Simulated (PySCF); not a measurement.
# Sg(80+): ionisation energy

Sg(80+) [Ar] 3d8 (3F) → Sg(81+) [Ar] 3d7 (4F), as a difference of total energies. All numbers are calculated (PySCF 2.14, the spin-free X2C one-electron Hamiltonian (Gaussian nucleus), in an uncontracted even-tempered set (16 s from 30 bohr⁻², ratio 2.5; 13 p from 38 bohr⁻², ratio 2.5; 7 d from 38 bohr⁻², ratio 2.5; 4 f from 150 bohr⁻², ratio 2.7; 3 g from 220 bohr⁻², ratio 2.7)). Correlated levels: outer shells: [Ne] frozen; virtual orbitals above 40 to 60 times the deepest correlated orbital energy dropped. The calculations carry no spin-orbit coupling.

| method | ionisation energy (eV) |
| --- | --- |
| UHF | 11235.2 |
| LDA | 11232.7 |
| PBE | 11233.5 |
| PBE0 | 11234.5 |
| r2SCAN | 11237.1 |
| BLYP | 11233.7 |
| M06 | 11238.2 |
| MP2 (outer shells) | 11236.7 |
| SCS-MP2 (outer shells) | 11236.7 |

Spin-orbit coupling is strong in these open shells (close to jj coupling). The scalar numbers leave it out and a first-order estimate fails, so it can dominate the gap to the real levels.

Breit and QED terms and the two-electron picture change are absent.

For comparison: 11080 ± 150 eV (theoretical estimate listed by NIST; NIST Atomic Spectra Database, ionization energies).
